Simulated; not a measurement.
Values are calculated unless marked as measured or tabulated.
Species: the rhodium ion Rh5+. Configuration: [Ar] 3d10 4s1.75 4p6 4d4.25 (fractional occupations, a model configuration). Code: a radial shooting solver on a logarithmic mesh with Libxc functionals. Model: Dirac Kohn-Sham, LDA (Slater exchange, Perdew-Wang correlation), spin-unpolarised, spherical densities, point nucleus; open shells are shared between the two j in proportion to 2j + 1.

Normalised radial functions P(r) = r R(r) (large component), r in bohr:

r           4p1/2    4d3/2
0.001875   0.0036   0.0000
0.002148   0.0044   0.0000
0.002442   0.0053   0.0000
0.002775   0.0064   0.0000
0.003179   0.0078   0.0000
0.003613   0.0095   0.0001
0.004107   0.0116   0.0001
0.004705   0.0143   0.0001
0.005348   0.0175   0.0002
0.006078   0.0214   0.0002
0.006963   0.0265   0.0003
0.007914   0.0324   0.0005
0.008995   0.0396   0.0007
0.01031    0.0490   0.0010
0.01171    0.0597   0.0014
0.01331    0.0726   0.0020
0.01525    0.0891   0.0029
0.01733    0.1075   0.0040
0.0197     0.1290   0.0056
0.02257    0.1554   0.0080
0.02565    0.1837   0.0111
0.02916    0.2152   0.0154
0.0334     0.2514   0.0216
0.03796    0.2870   0.0295
0.04315    0.3225   0.0399
0.04943    0.3574   0.0547
0.05618    0.3841   0.0727
0.06386    0.4010   0.0956
0.07316    0.4027   0.1261
0.08315    0.3839   0.1612
0.0945     0.3403   0.2028
0.1083     0.2631   0.2537
0.1231     0.1599   0.3065
0.1399     0.0295   0.3616
0.1602    -0.1309   0.4183
0.1821    -0.2894   0.4643
0.207     -0.4372   0.4963
0.2371    -0.5591   0.5065
0.2695    -0.6176   0.4859
0.3063    -0.6025   0.4296
0.3509    -0.4938   0.3263
0.3989    -0.3050   0.1884
0.4533    -0.0468   0.0158
0.5194     0.2726  -0.1945
0.5903     0.5766  -0.4023
0.6709     0.8424  -0.6012
0.7686     1.0434  -0.7815
0.8736     1.1316  -0.9039
0.9929     1.1166  -0.9684
1.138      1.0032  -0.9686
1.293      0.8341  -0.9088
1.469      0.6389  -0.8022
1.684      0.4381  -0.6555
1.913      0.2793  -0.5052
2.175      0.1608  -0.3611
2.491      0.0790  -0.2304
2.832      0.0355  -0.1369
3.218      0.0138  -0.0730
3.687      0.0042  -0.0327
4.191      0.0012  -0.0133

4p1/2: eigenvalue -123.08 eV, 2 radial nodes at r = 0.144, 0.463 bohr, <r> = 1.02 bohr, 90 % of the charge inside 1.49 bohr. 4d3/2: eigenvalue -71.702 eV, 1 radial node at r = 0.458 bohr, <r> = 1.25 bohr, 90 % of the charge inside 1.89 bohr.

Run time: the run behind this took 0.13 s of wall time on one thread (processor not recorded).
